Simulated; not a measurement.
Reactions of `N=C=C([SiH3])[SeH]`.

Program: an electronic-structure code. Geometries: PBE0-D4/def2-TZVP. ΔE: electronic, gas phase. CCSD(T)/CBS adds triple-zeta CCSD(T) − MP2 to the extrapolated MP2 energy (def2 sets, frozen cores). This one scheme is used for every species, atoms too. Double bonds are as drawn, so ΔE can hold a change between cis and trans. Functionals use def2-TZVPP. B3LYP here is the variant with VWN-RPA as its local correlation; programs differ in this. No spin–orbit coupling; open shells (•) take unrestricted orbitals. Spin–orbit coupling would lower the free atoms: a little for C, Si; clearly for Se. Bonds to Se are less sure, by a few kJ/mol each and by 10 to 20 or more in all where they break to atoms, as the def2 sets lack core-valence functions. Scalar relativity is left out up to krypton. One conformer a species, not always the lowest.

```tsv
reaction	CCSD(T)/CBS(def2) (eV)
`N=C=C([SiH3])[SeH]` + `B1[SiH2]S1` → `[SeH][SiH]1BS1` + `N=C=C[SiH3]`	-1.13
`N=C=C([SiH3])[SeH]` + `[NH]1[AlH][SiH2]1` → `[SeH][SiH]1[NH][AlH]1` + `N=C=C[SiH3]`	-1.25
`N=C=C([SiH3])[SeH]` + `[AlH2][CH2]Cl` → `Cl[CH2][AlH][SeH]` + `N=C=C[SiH3]`	?
`N=C=C([SiH3])[SeH]` + CH₄ → `CC([SeH])=C=N` + SiH₄	?
`N=C=C([SiH3])[SeH]` → `C1=N[SiH2]C[Se]1`	-1.84
`N=C=C([SiH3])[SeH]` + ethane → `CC[SeH]` + `N=C=C[SiH3]`	0.02
`N=C=C([SiH3])[SeH]` + H₂ → `N=C=C[SiH3]` + H₂Se	?
`N=C=C([SiH3])[SeH]` + `C/C=C\F` → `C/C=C(\F)[SeH]` + `N=C=C[SiH3]`	0.03
`N=C=C([SiH3])[SeH]` + H–F → `N=C=C(F)[SiH3]` + H₂Se	1.06
`N=C=C([SiH3])[SeH]` → 2 C• + 5 H• + N• + Se• + Si•	36.61
```

Fill in the missing values. (An estimate is asked.)

The program gave: `N=C=C([SiH3])[SeH]` + `[AlH2][CH2]Cl` → `Cl[CH2][AlH][SeH]` + `N=C=C[SiH3]`: -1.86 eV; `N=C=C([SiH3])[SeH]` + CH₄ → `CC([SeH])=C=N` + SiH₄: +0.68 eV; `N=C=C([SiH3])[SeH]` + H₂ → `N=C=C[SiH3]` + H₂Se: -0.62 eV.

Largest T1 diagnostic: 0.017, for `B1[SiH2]S1`.

Wall times of runs on species here (2 to 10 atoms): PBE0-D4/def2-TZVPP single point (20 runs), 0.05 to 4.2 s each; PBE0-D4/def2-TZVP relaxation (20 runs), 0.15 s to 2.6 min each; CCSD(T)/def2-TZVPP single point (20 runs), 0.1 s to 4 min each; PBE0-D4/def2-TZVP vibrational analysis (15 runs), 0.15 s to 3.4 min each. They ran on 2 to 4 threads of various AMD EPYC, Arm Neoverse and Intel Xeon processors (where recorded). Some hosts were shared, so the times are rough. The program was a development build.
